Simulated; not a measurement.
Th XC, configuration 1s1.

All-electron calculation, scalar-relativistic Kohn-Sham, SCAN, spin-polarised, spherical densities, finite nucleus; open shells are filled with parallel spins first (spin-orbit coupling, left out, can overturn this in heavy ions); meta-GGA in the generalised Kohn-Sham scheme; Fermi nuclear charge, rms radius 5.7848 fm. Program: a radial shooting solver on a logarithmic mesh with Libxc functionals.

Energy parts (eV):
total: -125521.26
kinetic: 165687.96
electron-nucleus: -291198.39
Hartree: 934.77
exchange-correlation: -945.60

Orbitals (lengths in bohr, moments of r in powers of bohr; r(max) is where P^2 peaks):
orbital  occ.  eigenvalue (eV)      <r^4>    r(max)      <r^2>      <r>
1s up       1        -124906.8  2.093e-07  0.008391  0.0002723  0.01395

The highest occupied level is 1s up at -124907 eV. The electron density at the nucleus is 2.432e+06 e/bohr^3 (large components only). The density falls to 0.001 e/bohr^3 at r = 0.10 bohr. For comparison, the ionisation energy in NIST's Atomic Spectra Database is 125250 eV (theoretical). In exact Kohn-Sham theory the highest level is minus the ionisation energy, but local and semilocal functionals leave it too shallow, through self-interaction and a potential that decays too fast; potentials with the right tail come closer.

Cost: the run behind this took 0.18 s of wall time on one thread (processor not recorded).
